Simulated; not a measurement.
`F[SiH](F)Cl`. Charge 0, multiplicity 1.

```
atom   x (Å)   y (Å)   z (Å)
  F1   0.006   1.591  -0.024
 Si2   0.095   0.016  -0.019
  F3   0.067  -0.469  -1.518
 Cl4  -1.514  -0.730   0.944
  H5   1.345  -0.408   0.617
```

Question: List the harmonic frequencies (cm⁻¹, unscaled) at PBE0-D4/def2-TZVP. (An estimate is asked.)

Answer: The calculation gave: 226, 274, 364, 579, 827, 830, 904, 985, 2337.

Question: Is this a minimum?

Answer: Yes, all 9 modes are real.

Question: Give the ideal-gas thermochemistry at 298.15 K and 1 bar (rigid rotor, harmonic oscillator; point group Cs, symmetry number 1).

Answer: Zero-point energy 43.8 kJ/mol; H(298) − E = 58.3 kJ/mol; entropy 299.3 J/(mol·K), of which translation 166.6, rotation 109.0, vibration 23.8; G(298) − E = -31.0 kJ/mol.

Question: And at 400, 500, 600, 800 and 1000 K?

Answer: 
```csv
T (K),H − E (kJ/mol),S (J/mol/K),G − E (kJ/mol)
400,65.7,320.7,-62.6
500,73.7,338.6,-95.6
600,82.4,354.3,-130.2
800,100.7,380.7,-203.8
1000,120.0,402.2,-282.2
```

Wall times of runs on this molecule (5 atoms): PBE0-D4/def2-TZVP relaxation, 26 s; PBE0-D4/def2-TZVP vibrational analysis, 52 s. They ran on 2 threads (processor not recorded). The program was a development build.
